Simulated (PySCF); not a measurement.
BrH5N2Si. Atoms are numbered in the order given.

```xyz
9

Si    -0.4003    -0.5893     0.7367
N     -1.5225    -1.4214    -0.2581
N      0.7472    -1.7320     1.2992
Br     0.3825     1.0637    -0.6106
H     -0.8809     0.1295     1.9451
H     -2.0367    -0.9388    -0.9865
H     -2.0033    -2.2484     0.0816
H      1.2220    -2.3399     0.6376
H      1.3416    -1.5066     2.0912
```

Coordinates come from a B3LYP-D3(BJ)/def2-SVP optimisation. The structure was generated by enumeration, and PubChem lists no compound with its InChIKey, so it may never have been made. Other conformers were not sampled.

Computed with CAM-B3LYP/def2-TZVP in PySCF.

ESP charges are fitted to the potential on shells at 1.4 to 2.0 van der Waals radii. Atomic charges (e):

```
atom  Löwdin  ESP fit    IAO  Mulliken  meta-Löwdin
----  ------  -------  -----  --------  -----------
Si1        ?     0.56   1.14      0.60         0.99
N2     -0.26    -0.88  -0.87     -0.60        -0.75
N3     -0.25    -0.86  -0.86     -0.60        -0.74
Br4        ?    -0.22  -0.34     -0.28        -0.34
H5         ?    -0.07  -0.17     -0.06        -0.14
H6      0.16     0.36   0.28      0.24         0.25
H7      0.16     0.39   0.27      0.24         0.24
H8      0.16     0.37   0.27      0.24         0.24
H9      0.16     0.35   0.27      0.24         0.24
```

**Question.** Complete the blanks. (The exact figures need the calculation; the answer reports its results.)

**Answer.** 
- Si1, Löwdin: -0.19
- Br4, Löwdin: 0.10
- H5, Löwdin: -0.04

Computed Mayer and Wiberg (Löwdin basis) orders of the bonds:
| bond | Mayer | Wiberg |
|---|---|---|
| Si1–N2 | 1.17 | 1.55 |
| Si1–N3 | 1.18 | 1.57 |
| Si1–Br4 | 1.06 | 1.63 |
| Si1–H5 | 0.95 | 0.91 |
| N2–H6 | 0.92 | 0.95 |
| N2–H7 | 0.92 | 0.95 |
| N3–H8 | 0.92 | 0.95 |
| N3–H9 | 0.92 | 0.95 |
